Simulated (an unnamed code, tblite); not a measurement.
Forces on Cu(IH)(SiH3) (C3H7CuN2Si) at its r2SCAN-D4/def2-SVP geometry. Charge 0, multiplicity 1.

The xTB rows come from tblite.

GFN1-xTB (tblite), largest force 2.39 eV/Å:

```xyz
14
positions Å, forces eV/Å
C    -0.364   -0.327   -0.220   -1.633   -1.447   -0.983
C    -2.131   -1.115   -1.443    0.360   -0.002    0.282
C    -1.582   -2.180   -0.791    0.133    0.438    0.014
Cu    0.938    0.828    0.564    0.781    0.693    0.470
N    -1.375   -0.017   -1.078    0.085   -0.147    0.098
N    -0.521   -1.671   -0.065   -0.073    0.159   -0.089
Si    2.494    2.216    1.502    0.155    0.133    0.089
H    -1.535    0.931   -1.399   -0.036   -0.274    0.028
H    -2.979   -1.054   -2.121    0.321    0.037    0.244
H    -1.855   -3.232   -0.788    0.147    0.376    0.037
H     0.091   -2.219    0.529   -0.207    0.057   -0.175
H     3.015    3.316    0.604   -0.053   -0.405    0.654
H     3.765    1.549    1.978   -0.479    0.594   -0.123
H     2.039    2.975    2.728    0.500   -0.211   -0.546
```

GFN2-xTB (tblite), largest force 1.48 eV/Å:

```
C -1.008 -0.892 -0.606
C 0.305 -0.013 0.241
C 0.104 0.375 0.005
Cu -0.041 -0.035 -0.024
N -0.114 0.123 -0.114
N 0.045 -0.183 0.074
Si 0.088 0.077 0.053
H -0.040 -0.239 0.018
H 0.493 0.011 0.384
H 0.192 0.594 0.027
H -0.183 0.040 -0.153
H 0.031 -0.163 0.382
H -0.194 0.367 -0.030
H 0.323 -0.062 -0.256
```

PBE-D4/def2-TZVP (unnamed code), largest force 0.18 eV/Å:

```
C -0.004 -0.004 -0.003
C -0.123 -0.114 -0.074
C -0.127 -0.107 -0.076
Cu 0.062 0.057 0.039
N -0.034 0.073 -0.042
N 0.040 -0.068 0.046
Si 0.078 0.067 0.045
H 0.006 0.001 0.004
H 0.103 -0.021 0.085
H 0.024 0.133 -0.009
H 0.003 0.007 0.001
H -0.008 -0.002 -0.015
H -0.002 -0.017 -0.004
H -0.016 -0.004 0.003
```

Wall times with 14 atoms in the input: PBE-D4/def2-TZVP single point in the unnamed code, 8 s on 4 threads, on Arm Neoverse N1. The hosts were shared, and the unnamed code was a development build.
